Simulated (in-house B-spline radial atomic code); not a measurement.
Inner levels of radium as electrons are removed. A shift is the extra binding of the orbital against the neutral atom ([Rn] 7s2). Computed with a radial B-spline atomic code at the basis-set limit: non-relativistic Hartree-Fock, average of the configuration, point nuclei.

This level leaves out relativity, spin-orbit splitting included, which matters for heavy ions.

```
  ion      configuration  shift of 3p (eV)  shift of 2p (eV)  shift of 3s (eV)  radius of 3p (bohr)  radius of 2p (bohr)  radius of 3s (bohr)  Σ<r²> (bohr²)  change of density at nucleus (bohr⁻³)
Ra51+           [Kr] 4d1           2532.88           2652.87           2522.22              0.16737             0.060763              0.17646         1.7246                                 733.62
Ra52+  [Ar] 3d10 4s2 4p6              2620              2751           2608.44              0.16716             0.060751              0.17626         1.5923                                 818.25
Ra53+  [Ar] 3d10 4s2 4p5           2703.82           2846.15           2691.97              0.16716             0.060741              0.17608         1.4539                                 908.18
Ra54+  [Ar] 3d10 4s2 4p4           2788.26           2942.14           2776.09                0.167              0.06073              0.17591         1.3178                                 999.34
Ra55+  [Ar] 3d10 4s2 4p3                 ?                 ?                 ?                    ?                    ?                    ?              ?                                      ?
Ra56+  [Ar] 3d10 4s2 4p2           2958.94           3136.59           2946.11              0.16667             0.060706              0.17555         1.0522                                 1185.4
Ra57+  [Ar] 3d10 4s2 4p1                 ?                 ?                 ?                    ?                    ?                    ?              ?                                      ?
Ra58+      [Ar] 3d10 4s2           3132.03           3334.33           3118.48              0.16632             0.060681              0.17518         0.7951                                1376.49
Ra59+      [Ar] 3d10 4s1           3218.24           3431.46           3201.91              0.16616             0.060669               0.1752        0.66608                                -610.36
Ra60+          [Ar] 3d10           3305.01           3529.32           3285.85                0.166             0.060658              0.17508        0.53896                               -2636.34
Ra61+           [Ar] 3d9                 ?                 ?                 ?                    ?                    ?                    ?              ?                                      ?
Ra62+           [Ar] 3d8           3592.01           3920.13           3567.08              0.16445             0.060556              0.17362        0.48134                               -2263.97
```

(1) Fill in the row of Ra55+.

(2) Fill in the row of Ra57+.

(3) Fill in the row of Ra61+.

## Answers

(1) shift of 3p (eV): 2873.3; shift of 2p (eV): 3038.95; shift of 3s (eV): 2860.8; radius of 3p (bohr): 0.16683; radius of 2p (bohr): 0.060718; radius of 3s (bohr): 0.17573; Σ<r²> (bohr²): 1.1839; change of density at nucleus (bohr⁻³): 1091.74.

(2) shift of 3p (eV): 3045.18; shift of 2p (eV): 3235.05; shift of 3s (eV): 3032; radius of 3p (bohr): 0.1665; radius of 2p (bohr): 0.060693; radius of 3s (bohr): 0.17537; Σ<r²> (bohr²): 0.92261; change of density at nucleus (bohr⁻³): 1280.33.

(3) shift of 3p (eV): 3447.91; shift of 2p (eV): 3723.73; shift of 3s (eV): 3425.93; radius of 3p (bohr): 0.16522; radius of 2p (bohr): 0.060608; radius of 3s (bohr): 0.17435; Σ<r²> (bohr²): 0.5098; change of density at nucleus (bohr⁻³): -2451.59.

Timing: 13 timed runs behind this took 0.04 to 0.1 s of wall time each (median 0.05 s), on one thread (processor not recorded).
